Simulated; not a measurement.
Coupled-cluster diagnostics for ReO2.

Geometry of the doublet (PBE0-D4/def2-TZVP):

```csv
atom,x (Å),y (Å),z (Å)
Re1,0.058,-0.423,0.412
O2,0.954,-0.435,-1.007
O3,-1.012,0.858,0.594
```

In the def2 sets Re takes a core potential; there is no spin–orbit coupling. Correlated methods freeze 2 core orbitals; core or outer-core shells of Re are correlated, in sets that lack core-valence functions. The structure comes from a short search, and lower isomers may exist.

Geometry of the charge 0 quartet (PBE0-D4/def2-TZVP):

```xyz
3

Re    0.0933   -0.4358   -0.0998
O    -0.7249    0.3919   -1.3440
O     0.6315    0.0439    1.4438
```

Question: Estimate the CCSD(T) correlation energy, the shares of MP2 and (T), T1 and the reference's ⟨S²⟩ for: charge 0, doublet, own geometry in def2-TZVPP; charge 0, doublet, own geometry in def2-TZVPD; charge 0, quartet, own geometry in def2-TZVPP; charge 1, singlet, vertical in def2-TZVPP; charge -1, singlet, vertical in def2-TZVPD; and the rough time on 2 threads of Intel Xeon Platinum 8375C on a shared host.

Answer: 
```json
{"state": "charge 0, doublet, own geometry", "basis": "def2-TZVPP", "correlation (eV)": "-26.931", "MP2 share (%)": "99.4", "(T) share (%)": "6.0", "T1": "0.070", "⟨S²⟩ (pure)": "1.68 (0.75)", "wall time": "25 s", "remarks": "flagged by the program, large T1, spin-contaminated"}
{"state": "charge 0, doublet, own geometry", "basis": "def2-TZVPD", "correlation (eV)": "-24.657", "MP2 share (%)": "100.0", "(T) share (%)": "6.0", "T1": "0.065", "⟨S²⟩ (pure)": "1.69 (0.75)", "wall time": "21 s", "remarks": "flagged by the program, large T1, spin-contaminated"}
{"state": "charge 0, quartet, own geometry", "basis": "def2-TZVPP", "correlation (eV)": "-26.181", "MP2 share (%)": "99.8", "(T) share (%)": "5.7", "T1": "0.036", "⟨S²⟩ (pure)": "3.89 (3.75)", "wall time": "16 s", "remarks": "spin-contaminated"}
{"state": "charge 1, singlet, vertical", "basis": "def2-TZVPP", "correlation (eV)": "-27.693", "MP2 share (%)": "101.6", "(T) share (%)": "6.9", "T1": "0.072", "⟨S²⟩ (pure)": "0.00 (0.00)", "wall time": "17 s", "remarks": "large T1, restricted SCF unstable"}
{"state": "charge -1, singlet, vertical", "basis": "def2-TZVPD", "correlation (eV)": "-25.564", "MP2 share (%)": "100.8", "(T) share (%)": "5.9", "T1": "0.031", "⟨S²⟩ (pure)": "0.00 (0.00)", "wall time": "32 s", "remarks": "restricted SCF unstable"}
```
Customary marks for T1 are 0.02 (closed shells), 0.045 (open shells) and about 0.05 (3d metals). T1 exceeds 0.02 in 5 of 5 rows and 0.045 in 3; the higher it lies, the less the single-reference result can be trusted.
